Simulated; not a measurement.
Values are calculated unless marked as measured or tabulated.
Valence configurations of Pa2+ (all share [Rn]). Code: a radial shooting solver on a logarithmic mesh with Libxc functionals. Model: scalar-relativistic Kohn-Sham, r2SCAN, spin-polarised, spherical densities, finite nucleus; open shells are filled with parallel spins first (spin-orbit coupling, left out, can overturn this in heavy ions); meta-GGA in the generalised Kohn-Sham scheme; Fermi nuclear charge, rms radius 5.6995 fm. Energies are relative to 5f2 6d1; eigenvalues in eV for spin up.

5f3: E (eV) -0.442; moment (Bohr magnetons) 3; e(5f) -12.582
5f2.5 6d0.5: E (eV) -0.382; moment (Bohr magnetons) 3; e(5f) -13.925; e(6d) -13.539
5f2 6d0.5 7s0.5: E (eV) -0.142; moment (Bohr magnetons) 3; e(5f) -16.095; e(6d) -14.808; e(7s) -15.183
5f2 6d1: E (eV) 0.000; moment (Bohr magnetons) 3; e(5f) -15.317; e(6d) -14.261
5f1.5 6d0.5 7s1: E (eV) 0.604; moment (Bohr magnetons) 3; e(5f) -18.343; e(6d) -16.015; e(7s) -16.372
5f1 6d2: E (eV) 1.834; moment (Bohr magnetons) 3; e(5f) -18.224; e(6d) -15.687
5f1 6d1 7s1: E (eV) 1.992; moment (Bohr magnetons) 3; e(5f) -19.894; e(6d) -16.772; e(7s) -16.815
5f2 7p1: E (eV) 4.450; moment (Bohr magnetons) 3; e(5f) -18.011; e(7p) -11.564
5f1 6d1 7p1: E (eV) 7.327; moment (Bohr magnetons) 3; e(5f) -21.116; e(6d) -17.505; e(7p) -12.001
6d2 7p1: E (eV) 11.814; moment (Bohr magnetons) 3; e(6d) -19.023; e(7p) -12.358

NIST lists [Rn] 5f2 6d1 as the ground configuration; this level of theory puts 5f3 lower, by 0.442 eV. The energies are those of spherical high-spin densities, not of single terms.

Run times: 10 timed runs behind this took 0.32 to 0.45 s of wall time each (median 0.4 s), on one thread (processor not recorded).
